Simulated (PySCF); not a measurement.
# Rotational lines of SiAt⁺

Lines J+1 ← J of the vibrational ground state, computed from RHF-CCSD(T) constants of SiAt⁺, ¹Σ⁺ (singlet), closed shell (basis Si cc-pV(D+d)Z, At cc-pVDZ-PP with ECP60; scalar-relativistic core potentials; PySCF 2.14; masses 27.9769 and 209.9871 u), in MHz:

```json
{"J": "0", "ν (MHz)": "6886.1"}
{"J": "1", "ν (MHz)": "13772.1"}
{"J": "2", "ν (MHz)": "20658.1"}
{"J": "3", "ν (MHz)": "27544.1"}
{"J": "4", "ν (MHz)": "34429.9"}
```

Q: Find B0 and the effective bond length r0; with αe = 0.000425 cm⁻¹, find Re.

A: ν = 2B0(J+1) − 4D(J+1)³ gives B0 = 0.11485 cm⁻¹. With the reduced mass μred = 24.688 u, r0 = √(16.8576/(μred·B0)) (u, cm⁻¹, Å) = 2.4383 Å. Be = B0 + αe/2 = 0.11506 cm⁻¹ gives Re = 2.436 Å.

Correlated steps freeze 9 core orbitals. These are scalar-relativistic numbers at best; spin–orbit coupling would shift them, the dissociation energy most. The CCSD T1 diagnostic is raised, a sign that a single reference may not be enough here.
